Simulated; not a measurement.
Reactions of CH3ClSn, SMILES `[CH3][Sn][Cl]`.

Gas-phase electronic energies from the program, PBE0-D4/def2-TZVP geometries. CCSD(T)/CBS is the MP2 limit (def2-TZVPP, def2-QZVPP) plus CCSD(T) − MP2 in def2-TZVPP, frozen cores. This one scheme is used for every species. Functionals use def2-TZVPP. def2 core potentials past Kr. For Br, Ga, Ge, In, Sn outer-core shells are correlated without core-valence functions, which leaves a few kJ/mol of doubt a bond. Scalar relativity is left out up to krypton. Each species was taken in one conformer, which may not be the lowest.

```csv
reaction,PBE0-D4 (kJ/mol),CCSD(T)/CBS(def2) (kJ/mol)
`[CH3][Sn][Cl]` + `[OH][In]([OH])[Br]` → `[OH][Sn][Cl]` + `[CH3][In]([OH])[Br]`,-71,-70
`[CH3][Sn][Cl]` + H₂O → `[OH][Sn][Cl]` + CH₄,-95,-97
`[CH3][Sn][Cl]` + `[CH3][In]([CH3])[NH2]` → `[CH3][Sn][CH3]` + `[CH3][In]([NH2])[Cl]`,17,16
`[CH3][Sn][Cl]` + `Brc1ccc[nH]1` → `[CH3][Sn][Br]` + `Clc1ccc[nH]1`,-13,-9
`[CH3][Sn][Cl]` + H₂S → `[CH3][Sn][SH]` + HCl,28,30
`[CH3][Sn][Cl]` + `[F][GaH][SH]` → `[CH3][Sn][SH]` + `[F][GaH][Cl]`,7,8
`[CH3][Sn][Cl]` + NH₃ → `[CH3][Sn][NH2]` + HCl,98,92
`[CH3][Sn][Cl]` + H–F → `[CH3][Sn][F]` + HCl,40,37
`[CH3][Sn][Cl]` + `FC1=C(Br)C1` → `[Cl][Sn][Br]` + `CC1=C(F)C1`,-218,-215
`[CH3][Sn][Cl]` + `CC(C)[O][Ge][F]` → `CC(C)[O][Sn][Cl]` + `[CH3][Ge][F]`,20,16
```

Largest T1 diagnostic: 0.017, for `[OH][Sn][Cl]`.

Wall times of runs on species here: PBE0-D4/def2-TZVP vibrational analysis (23 runs), 0.8 s to 3.1 min each. They ran on 2 to 4 threads of various AMD EPYC and Arm Neoverse processors (where recorded), plus one NVIDIA H100 GPU for one of the runs. Some shared hosts and GPUs; development build.
